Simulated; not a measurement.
Cm I, configuration [Hg] 5f7 6p4 6d1 7s2 7d2 (not the ground configuration).

Calculated with a radial shooting solver on a logarithmic mesh with Libxc functionals: Dirac Kohn-Sham, PBE, spin-unpolarised, spherical densities, finite nucleus; open shells are shared between the two j in proportion to 2j + 1; Fermi nuclear charge, rms radius 5.8153 fm.

Energy parts (eV):
total: -852720.63
kinetic: 1068234.40
electron-nucleus: -2221333.62
Hartree: 314458.36
exchange-correlation: -14079.76

Orbitals (lengths in bohr, moments of r in powers of bohr; r(max) is where P^2 peaks; r(90%) holds 90 % of the orbital's charge):
orbital     occ.  eigenvalue (eV)  r(90%)   <1/r>    r(max)      <r>
1s1/2          2        -128377.7  0.0238   132.4  0.007512  0.01281
2s1/2          2        -24387.87  0.0840   33.81   0.04546  0.05290
2p1/2          2        -23582.36  0.0724   33.83   0.03201  0.04254
2p3/2          4        -18843.23  0.0868   23.94   0.04148  0.05333
3s1/2          2        -6254.178   0.204   12.25    0.1286   0.1380
3p1/2          2        -5879.979   0.196   12.17    0.1186   0.1292
3p3/2          4        -4775.858   0.223   9.547    0.1373   0.1486
3d3/2          4        -4180.665   0.199   9.451    0.1052   0.1278
3d5/2          6        -3962.169   0.206   8.946    0.1102   0.1334
4s1/2          2        -1646.547   0.428   5.255    0.2856   0.2987
4p1/2          2        -1474.268   0.429   5.149    0.2810   0.2961
4p3/2          4        -1180.246   0.482   4.251    0.3167   0.3337
4d3/2          4        -905.7178   0.486   4.075    0.3038   0.3287
4d5/2          6        -852.4300   0.502   3.898    0.3138   0.3397
4f5/2          6        -490.9717   0.501   3.647    0.2643   0.3250
4f7/2          8        -476.5844   0.509   3.581    0.2686   0.3303
5s1/2          2        -386.4471   0.866   2.363    0.5866   0.6142
5p1/2          2        -317.1375   0.903   2.253    0.6007   0.6353
5p3/2          4        -243.9675    1.02   1.914    0.6732   0.7148
5d3/2          4        -141.9581    1.15   1.696    0.7191   0.7891
5d5/2          6        -131.0136    1.19   1.627    0.7423   0.8164
5f5/2          3         -21.7258    1.82   1.139    0.9058    1.157
5f7/2          4         -20.2440    1.87   1.111    0.9231    1.186
6s1/2          2         -69.6707    1.88   1.009     1.230    1.331
6p1/2    1.33333         -48.6173    2.10  0.9045     1.328    1.468
6p3/2    2.66667         -35.8536    2.42  0.7659     1.516    1.689
6d3/2        0.4         -11.9863    3.46  0.5468     1.954    2.330
6d5/2        0.6         -10.9275    3.62  0.5218     2.038    2.433
7s1/2          2         -11.3702    4.50  0.4028     2.857    3.160
7d3/2        0.8          -1.2524    11.3  0.1588     6.855    7.760
7d5/2        1.2          -1.1751    11.6  0.1537     7.099    8.005

The highest occupied level is 7d5/2 at -1.175 eV. The electron density at the nucleus is 8.671e+06 e/bohr^3. Summed over all electrons, <r^2> = 212.7 bohr^2, which gives a Langevin (diamagnetic) susceptibility term of -168 x 10^-6 cm^3/mol. The density falls to 0.001 e/bohr^3 at r = 5.23 bohr.

Time and hardware: the calculation behind this took 0.24 s of wall time on one thread (processor not recorded).
